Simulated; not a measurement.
Reactions of C2H2OS2 (`S=COC=S`).

Gas-phase electronic energies from the program, PBE0-D4/def2-TZVP geometries. CCSD(T)/CBS is the MP2 limit (def2-TZVPP, def2-QZVPP) plus CCSD(T) − MP2 in def2-TZVPP, frozen cores. This one scheme is used for every species, atoms too. DFT in def2-TZVPP. Open shells (•) are unrestricted, without spin–orbit coupling. Spin–orbit coupling would lower the free atoms: a little for C, O, S. Elements past krypton have def2 core potentials. Bonds to In are less sure, by a few kJ/mol each and by 10 to 20 or more in all where they break to atoms, as the def2 sets lack core-valence functions. One conformer a species, not always the lowest.

```json
{"reaction": "`S=COC=S` → 2 C• + 2 H• + O• + 2 S•", "CCSD(T)/CBS(def2) (kJ/mol)": "?"}
{"reaction": "`S=COC=S` + `NB(O)Cl` → `NB(Cl)OC=S` + `OC=S`", "CCSD(T)/CBS(def2) (kJ/mol)": "1"}
{"reaction": "`S=COC=S` → `O=CSC=S`", "CCSD(T)/CBS(def2) (kJ/mol)": "-55"}
{"reaction": "`S=COC=S` + `C=C(O)[SiH3]` → `C=C([SiH3])OC=S` + `OC=S`", "CCSD(T)/CBS(def2) (kJ/mol)": "-19"}
{"reaction": "`S=COC=S` + `[NH2][InH2]` → `S=C[NH][InH2]` + `OC=S`", "CCSD(T)/CBS(def2) (kJ/mol)": "-80"}
{"reaction": "`S=COC=S` + H₂O → `OC=S` + `OC=S`", "CCSD(T)/CBS(def2) (kJ/mol)": "?"}
```

Problem. Fill in the missing values. (Estimate.)

Solution. The calculation gave: `S=COC=S` → 2 C• + 2 H• + O• + 2 S•: +2676.6 kJ/mol; `S=COC=S` + H₂O → `OC=S` + `OC=S`: -10.5 kJ/mol.

Largest T1 diagnostic: 0.019, for `O=CSC=S`.

Wall times of runs on species here (3 to 12 atoms): PBE0-D4/def2-TZVPP single point (10 runs), 0.2 to 4.9 s each; PBE0-D4/def2-TZVP vibrational analysis (9 runs), 0.8 s to 2.4 min each. They ran on 2 to 4 threads of various AMD EPYC, Arm Neoverse and Intel Xeon processors (where recorded). Some hosts were shared with other jobs. The program was a development build.
